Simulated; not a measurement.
Numerical settings for the mendelevium ion Md2+, [Rn] 5f13. All-electron calculation, scalar-relativistic Kohn-Sham, PBE, spin-polarised, spherical densities, point nucleus; open shells are filled with parallel spins first (spin-orbit coupling, left out, can overturn this in heavy ions). Program: a radial shooting solver on a logarithmic mesh with Libxc functionals. The defaults (mesh step 0.008 in ln r, mesh end at 40 bohr or more with all orbitals vanishing there, Anderson mixing 0.5 over 9 steps, residual threshold near 1e-9 with the energy settled to 1e-9 hartree or 1e-11 of itself, here a cap of 74 iterations) give E = -35653.291 hartree and 5f at -20.024 eV in 16 iterations. Run on one thread of a shared host, so times are rough (Intel(R) Xeon(R) 6975P-C): 0.36 s of CPU time, 0.36 s wall, 16 iterations on 2587 mesh points. One setting is changed at a time: mesh step in ln r 0.08; mesh step in ln r 0.03; mesh step in ln r 0.005; mesh end (bohr) 3; mesh end (bohr) 2; residual threshold 1e-16; residual threshold 0.001; mixing 1.5; linear mixing, mixing 0.05; linear mixing, mixing 0.2; mixing history 20; iteration cap 5. Which runs fail to converge, and which converge to a wrong energy?

Answer. Not converged within the cap: mesh step in ln r 0.08; residual threshold 1e-16; linear mixing, mixing 0.05; linear mixing, mixing 0.2; iteration cap 5. Settled on a wrong energy, with an occupied level pushed above zero by the early mesh end: mesh end (bohr) 2 (+10.2 hartree). Apart from these: settings that end as converged yet miss the energy by more than 1 mhartree: mesh end (bohr) 3 (+0.653 hartree).
